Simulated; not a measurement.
`COB(C)[SiH3]` + HCl → `CB([SiH3])Cl` + CH₃OH  (ligand exchange at a B–O bond)

Isolated molecules relaxed with PBE0-D4/def2-TZVP; ΔE leaves out vibrations. CCSD(T)/CBS adds triple-zeta CCSD(T) − MP2 to the extrapolated MP2 energy (def2 sets, frozen cores). This one scheme is used for every species. Functionals use def2-TZVPP. HSE06 is defined as in plane-wave codes. One conformer a species, not always the lowest.

(1) Is it downhill or uphill in electronic energy at CCSD(T)/CBS, and by how much? (An estimate is asked.)

(2) What do these levels give: LDA (SPW92), PBE-D4, revPBE-D4, BLYP-D4, ωB97X-V, ωB97M-V, B2PLYP, PBE-QIDH, r2SCAN, HSE06, CAM-B3LYP, MP2/def2-SVP? (An estimate is asked.)

Largest T1 diagnostic among the species: 0.014.

Answers

(1) The calculation gave: Uphill: ΔE = +44.2 kJ/mol.

(2) Computed: LDA (SPW92) 55.0, PBE-D4 43.5, revPBE-D4 42.5, BLYP-D4 48.6, ωB97X-V 44.7, ωB97M-V 46.0, B2PLYP 44.9, PBE-QIDH 41.5, r2SCAN 43.1, HSE06 39.8, CAM-B3LYP 49.2, MP2/def2-SVP 53.1 kJ/mol.

At CCSD(T), def2-SVP lies +11.2 kJ/mol from the extrapolated value and def2-TZVPP +3.8 kJ/mol. The D4 term adds +3.4 kJ/mol with B3LYP and +2.2 kJ/mol with PBE0; it sums over pairs of atoms, weighted by their polarisabilities, and B3LYP, whose exchange is more repulsive, gets the larger term. In def2-TZVPP, CCSD(T) changes the Hartree–Fock value by +8.8 kJ/mol (the triples alone add +0.9 kJ/mol) and MP2 changes it by +4.5 kJ/mol.

B3LYP here is the variant with VWN-RPA as its local correlation; programs differ in this.

Wall-clock times of runs on species here (2 to 14 atoms): revPBE-D4/def2-TZVPP single point (4 runs), 0.2 to 4.1 s each; PBE-D4/def2-TZVPP single point (4 runs), 0.25 to 4.9 s each; wB97M-V/def2-TZVPP single point (4 runs), 0.8 to 20 s each; PBE0-D4/def2-TZVP vibrational analysis (4 runs), 1.5 s to 7.9 min each. They ran on 2 to 4 threads of Intel Xeon 6975P-C (where recorded). Some hosts were shared, so the times are rough. The program was a development build.
